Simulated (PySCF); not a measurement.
dimethyl diselenide (C₂H₆Se₂), singlet, geometry from GFN2-xTB. Base run: DF-R2SCAN/cc-pVDZ in PySCF.

The PySCF input:
```python
from pyscf import gto, scf, dft

mol = gto.Mole()
mol.atom = '''
    C     1.968559   -1.176134    0.159054
    Se    0.979498    0.507549    0.433550
    Se   -0.959918    0.039424   -0.694255
    C    -2.037413   -0.747376    0.757753
    H     2.964965   -1.030416    0.564544
    H     2.022396   -1.386605   -0.905073
    H     1.466846   -1.984399    0.683848
    H    -3.034512   -0.912441    0.361485
    H    -2.073845   -0.050680    1.590130
    H    -1.598429   -1.691481    1.068196
'''
mol.basis = 'cc-pvdz'
mol.charge = 0
mol.spin = 0
mol.verbose = 4
mol.build()

mf = dft.RKS(mol)
mf.xc = 'r2scan'
mf = mf.density_fit(auxbasis='def2-universal-jkfit')
mf.kernel()
mf.analyze()
```

Variants of this job, named by their change:

```json
[
 {"change": "base", "ΔE vs base (kcal/mol)": "0.000", "<S^2>": "0.000", "SCF cycles": "9", "outcome": "converged"},
 {"change": "charge = 1; multiplicity = 2", "ΔE vs base (kcal/mol)": "194.0", "<S^2>": "0.752", "SCF cycles": "15", "outcome": "converged"},
 {"change": "reference = unrestricted", "ΔE vs base (kcal/mol)": "0.000", "<S^2>": "0.000", "SCF cycles": "10", "outcome": "converged"},
 {"change": "charge = -1; multiplicity = 2", "ΔE vs base (kcal/mol)": "27.20", "<S^2>": "0.753", "SCF cycles": "11", "outcome": "converged"},
 {"change": "charge = 0; multiplicity = 3", "ΔE vs base (kcal/mol)": "-", "<S^2>": "-", "SCF cycles": "14", "outcome": "not converged"},
 {"change": "charge = 1; multiplicity = 2; reference = restricted open-shell", "ΔE vs base (kcal/mol)": "-", "<S^2>": "-", "SCF cycles": "50", "outcome": "not converged"},
 {"change": "charge = 2; multiplicity = 1", "ΔE vs base (kcal/mol)": "-", "<S^2>": "-", "SCF cycles": "50", "outcome": "not converged"},
 {"change": "charge = 1; multiplicity = 4", "ΔE vs base (kcal/mol)": "___", "<S^2>": "___", "SCF cycles": "11", "outcome": "converged"},
 {"change": "charge = 0; multiplicity = 5", "ΔE vs base (kcal/mol)": "-", "<S^2>": "-", "SCF cycles": "13", "outcome": "not converged"}
]
```

**Question.** Some entries are withheld; supply them.

**Answer.** 
- charge = 1; multiplicity = 4, ΔE vs base (kcal/mol): 263.2
- charge = 1; multiplicity = 4, <S^2>: 3.759

Open shells are given as the SCF converged; they aren't shown to be the lowest states, and a large step between rows can be another state.

All states are at the same geometry, so the differences are vertical. Another spin state of an ion may lie lower. Anions depend strongly on diffuse functions, and one that lies above the neutral species isn't bound at this level. A row whose <S^2> is well above S(S+1) is a mixture of spin states.
